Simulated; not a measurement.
Pr III, configuration [Kr] 4d10 4f3 5s2 5p5 6s1 (not the ground configuration).

All-electron calculation, Dirac Kohn-Sham, PBE, spin-unpolarised, spherical densities, point nucleus; open shells fill j = l - 1/2 first. Program: a radial shooting solver on a logarithmic mesh with Libxc functionals.

Energy parts (Ry):
| part | energy |
|---|---|
| total | -18482.5162 |
| kinetic | 19882.0501 |
| electron-nucleus | -45030.6154 |
| Hartree | 7098.3436 |
| exchange-correlation | -432.2945 |

Orbitals (lengths in bohr, moments of r in powers of bohr; r(90%) holds 90 % of the orbital's charge):
orbital  occ.  eigenvalue (Ry)  r(90%)      <r>
1s1/2       2        -3072.071  0.0435  0.02409
2s1/2       2        -495.0805   0.159   0.1026
2p1/2       2        -467.9495   0.142  0.08605
2p3/2       4        -432.5032   0.150  0.09236
3s1/2       2        -107.7970   0.400   0.2720
3p1/2       2        -96.26435   0.393   0.2617
3p3/2       4        -89.24097   0.410   0.2740
3d3/2       4        -69.13202   0.384   0.2452
3d5/2       6        -67.61820   0.389   0.2490
4s1/2       2        -22.44692   0.895   0.6227
4p1/2       2        -18.13317   0.932   0.6405
4p3/2       4        -16.62377   0.973   0.6684
4d3/2       4         -9.54554    1.09   0.7220
4d5/2       6         -9.28091    1.10   0.7320
4f5/2       3         -1.36287    1.90    1.089
4f7/2       0         -1.33640    1.92    1.101
5s1/2       2         -4.11653    2.14    1.490
5p1/2       2         -2.94587    2.42    1.664
5p3/2       3         -2.72861    2.53    1.743
6s1/2       1         -1.10140    5.11    3.595

The highest occupied level is 6s1/2 at -14.985 eV. The configuration is held as typed, so some empty levels lie below it. Summed over all electrons, <r^2> = 52.11 bohr^2, which gives a Langevin (diamagnetic) susceptibility term of -41.3 x 10^-6 cm^3/mol.

The calculation behind this took 0.12 s on one thread (processor not recorded).
